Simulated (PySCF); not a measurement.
**Vertical excitation energies**

Species: C6H9FO2.
InChI=1S/C6H9FO2/c1-3-6(2,4-7)9-5-8/h3,5H,1,4H2,2H3/t6-/m1/s1

Level of theory: PySCF 2.14.0, density-fitted response routines, TDDFT PBE0/def2-SVPD, vertical, gas phase, core orbitals frozen in the response. The structure is a single GFN2-xTB conformer in the gas phase; no vibrational or solvent corrections. Torsions of this conformer, `[CH2:1]=[CH:2][C@:3]([CH3:4])([CH2:5][F:6])[O:7][CH:8]=[O:9]`: C1–C2–C3–C4 52°, C2–C3–C5–F6 60°, C2–C3–O7–C8 177°, C3–O7–C8–O9 -2°.

| state | λ (nm) | E (eV) | f | main configurations (H = HOMO, L = LUMO) |
| --- | --- | --- | --- | --- |
| S1 | 213.2 | 5.82 | 0.0019 | H-1→L (66%), H-1→L+1 (27%) |
| S2 | 183.9 | 6.74 | 0.0088 | H→L (82%), H→L+1 (15%) |
| S3 | 170.9 | 7.26 | 0.0012 | H-1→L+1 (56%), H-1→L (27%) |
| S4 | 169.0 | 7.34 | 0.212 | H→L+1 (64%), H→L+2 (13%), H→L (10%) |
| S5 | 165.0 | 7.51 | 0.066 | H→L+2 (73%), H→L+1 (9%) |
| S6 | 159.9 | 7.76 | 0.078 | H-2→L (48%), H-3→L (26%), H-1→L+1 (12%) |

Triplets (Tamm–Dancoff): T1 4.38 eV, H→L+1 (46%), H→L (46%); T2 5.25 eV, H-1→L (62%), H-1→L+1 (30%).

The lowest singlet comes at 213 nm (561 kJ/mol) in the ultraviolet; it is very weak; its leading configuration is HOMO-1→LUMO (66%). The strongest level in the table is S4 at 7.34 eV (169 nm, f = 0.212). Löwdin shares by element: HOMO carbon 80% or more (atoms not listed hold the other 20%); LUMO carbon 51% or more, oxygen 18% or more (atoms not listed hold the other 31%). Weighted by f, the mean energy of these states is 7.43 eV. Of the 6 states listed, 3 reach f = 0.01 and none stays under 0.0005. The oscillator strengths of these states sum to 0.368; summed over the whole spectrum of an exact calculation they would give the number of electrons, 70 (Thomas–Reiche–Kuhn). Singlets were solved by full linear response, triplets in the Tamm–Dancoff approximation.

Run time: the TDDFT PBE0/def2-SVPD run behind this (18 atoms in its input) took 47 s on one thread of AMD EPYC 7B13, with a peak memory of 1.1 GiB. The host was shared with other jobs.
